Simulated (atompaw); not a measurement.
## Plane-wave convergence, PAW (atompaw) potential for californium (Cf)

| Property | Result |
| --- | --- |
| Element | Cf |
| Generator | atompaw 4.2.0.5 |
| Type | PAW |
| Functional | PBE |
| Relativity | scalar-relativistic |
| Frozen core | [Xe] 4f14 5d10 |
| Valence charge | 20 |
| Reference configuration | 5f10 6s2 6p6 6d0 7s1.75 7p0.25 |
| Partial waves | 6s (bound): rc 2.20 bohr; 7s (bound): rc 3.00 bohr; 6p (bound): rc 2.00 bohr; 7p (bound): rc 3.00 bohr; 6d (bound, empty): rc 3.00 bohr; 6d channel at 4.45 Ry: rc 3.00 bohr; 5f (bound): rc 1.70 bohr; 5f channel at 0.05 Ry: rc 1.70 bohr |
| Local potential | troulliermartins scheme with l = 4 at 0.5 Ry, radius 2.75 bohr |
| Core correction | smooth core density matched at 2.40 bohr |
| Augmentation charge | sinc compensation charge, radius 2.95 bohr; PAW radius 3.00 bohr; waves and projectors: custom rrkj gramschmidtortho |

The pseudo-atom Hamiltonian at the reference potential is diagonalised in spherical Bessel functions j_l(qr) that vanish at 20 bohr, with q² up to the cutoff. All-electron valence levels (Ry): 6s -4.1737, 7s -0.3142, 6p -1.8101, 7p -0.0808, 6d -0.0804, 5f -0.3340.

Task: How do the lowest levels (Ry) of each channel move with the cutoff, and are there ghosts?

Result:

```
cutoff (Ry)     s #1     s #2     s #3     p #1     p #2    p #3     d #1     f #1  Σ f·Δε (mRy)
          8  -4.1450  -0.3141  -0.0162  -1.7217  -0.0575  0.0498  -0.0763   0.0801        4734.8
         18  -4.1734  -0.3142  -0.0162  -1.8088  -0.0804  0.0377  -0.0803   0.0800        4148.4
         35  -4.1737  -0.3142  -0.0162  -1.8101  -0.0806  0.0376  -0.0804  -0.2983         357.1
         50  -4.1737  -0.3142  -0.0162  -1.8101  -0.0806  0.0376  -0.0804  -0.3327          13.2
         80  -4.1737  -0.3142  -0.0162  -1.8101  -0.0806  0.0376  -0.0804  -0.3339           1.4
        120  -4.1737  -0.3142  -0.0162  -1.8101  -0.0806  0.0376  -0.0804  -0.3340           0.3
        400  -4.1737  -0.3142  -0.0162  -1.8101  -0.0806  0.0376  -0.0804  -0.3340           0.0
```

Result: no extra level below or beside the all-electron valence levels (s, p, d, f tested); 10 mRy is reached at 70 Ry and 1 mRy at 100 Ry.

Cost: the atompaw run behind this took 10 s of wall time on one thread (processor not recorded).
